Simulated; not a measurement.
Species: Ce4+. Configuration: [Kr] 4d10 5s2 5p5.5 6s0.5 (fractional occupations, a model configuration). Calculated with a radial shooting solver on a logarithmic mesh with Libxc functionals: Dirac Kohn-Sham, LDA (Slater exchange, Perdew-Wang correlation), spin-unpolarised, spherical densities, finite nucleus; open shells fill j = l - 1/2 first; Fermi nuclear charge, rms radius 4.8771 fm.

Unscreened Slater integrals over Kohn-Sham orbitals (hartree). Large and small components are both included.

\begin{tabular}{lr}
integral & value \\ \hline
F0(6s1/2,6s1/2) & 0.29416 \\
F0(6s1/2,5p3/2) & 0.35271 \\
G1(6s1/2,5p3/2) & 0.035451 \\
F0(6s1/2,5p1/2) & 0.35511 \\
G1(6s1/2,5p1/2) & 0.032578 \\
F0(6s1/2,5s1/2) & 0.36022 \\
G0(6s1/2,5s1/2) & 0.021375 \\
F0(5p3/2,5p3/2) & 0.54489 \\
F2(5p3/2,5p3/2) & 0.29585 \\
F0(5p3/2,5p1/2) & 0.55536 \\
G2(5p3/2,5p1/2) & 0.29951 \\
F0(5p3/2,5s1/2) & 0.57755 \\
G1(5p3/2,5s1/2) & 0.38674 \\
F0(5p1/2,5p1/2) & 0.56672 \\
F0(5p1/2,5s1/2) & 0.59087 \\
G1(5p1/2,5s1/2) & 0.40661 \\
F0(5s1/2,5s1/2) & 0.61939 \\
\end{tabular}

Timing: the calculation behind this needed 0.16 s of wall time on one thread (processor not recorded).
